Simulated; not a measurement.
The einsteinium ion Es70+, 29 electrons, occupied as [Ar] 3d10 4s1. All-electron calculation, scalar-relativistic Kohn-Sham, LB94 model potential, spin-polarised, spherical densities, finite nucleus; open shells are filled with parallel spins first (spin-orbit coupling, left out, can overturn this in heavy ions); Fermi nuclear charge, rms radius 5.85 fm (estimated from 0.836 A^(1/3) + 0.57 fm). Program: a radial shooting solver on a logarithmic mesh with Libxc functionals.

Radial electron density D(r) = 4 pi r^2 rho(r):

| r (bohr) | D(r) (e/bohr) | spin D(r) |
|---|---|---|
| 0.001831 | 64.16 | 0.342 |
| 0.002064 | 72.27 | 0.378 |
| 0.002327 | 80.90 | 0.414 |
| 0.002603 | 89.33 | 0.447 |
| 0.002935 | 98.60 | 0.479 |
| 0.003283 | 107.3 | 0.504 |
| 0.003701 | 116.4 | 0.523 |
| 0.004173 | 124.9 | 0.531 |
| 0.004668 | 132.0 | 0.527 |
| 0.005263 | 138.4 | 0.507 |
| 0.005886 | 142.8 | 0.472 |
| 0.006637 | 145.6 | 0.416 |
| 0.007483 | 146.2 | 0.343 |
| 0.00837 | 144.8 | 0.263 |
| 0.009437 | 141.5 | 0.172 |
| 0.01056 | 137.0 | 0.0932 |
| 0.0119 | 131.8 | 0.0292 |
| 0.01331 | 127.5 | 0.00481 |
| 0.01501 | 124.8 | 0.0340 |
| 0.01692 | 125.4 | 0.134 |
| 0.01893 | 129.8 | 0.295 |
| 0.02134 | 138.9 | 0.528 |
| 0.02387 | 150.8 | 0.771 |
| 0.02691 | 165.6 | 1.01 |
| 0.03035 | 179.5 | 1.15 |
| 0.03394 | 188.9 | 1.15 |
| 0.03827 | 192.4 | 0.966 |
| 0.0428 | 188.3 | 0.655 |
| 0.04826 | 176.9 | 0.279 |
| 0.05398 | 162.8 | 0.0443 |
| 0.06086 | 148.8 | 0.0951 |
| 0.06862 | 141.1 | 0.554 |
| 0.07676 | 142.2 | 1.27 |
| 0.08654 | 150.6 | 2.05 |
| 0.0968 | 160.4 | 2.41 |
| 0.1091 | 165.5 | 2.12 |
| 0.1231 | 158.6 | 1.21 |
| 0.1376 | 139.6 | 0.302 |
| 0.1552 | 109.6 | 0.0367 |
| 0.1736 | 78.97 | 0.900 |
| 0.1957 | 50.17 | 2.81 |
| 0.2207 | 29.37 | 4.78 |
| 0.2468 | 17.14 | 5.73 |
| 0.2783 | 9.497 | 5.33 |
| 0.3113 | 5.319 | 3.97 |
| 0.3509 | 2.610 | 2.29 |
| 0.3925 | 1.157 | 1.09 |
| 0.4426 | 0.3899 | 0.381 |
| 0.499 | 0.1004 | 0.0995 |
| 0.5582 | 0.02145 | 0.0214 |
| 0.6293 | 0.002940 | 0.00294 |
| 0.7039 | 0.0003253 | 0.000325 |

D(r) has 3 maxima, at r = 0.00731, 0.0380, 0.109 bohr, and minima at 0.0156, 0.0714 bohr, inside which lie 1.84, 10.93 electrons.

The calculation behind this took 0.19 s of wall time on one thread (processor not recorded).
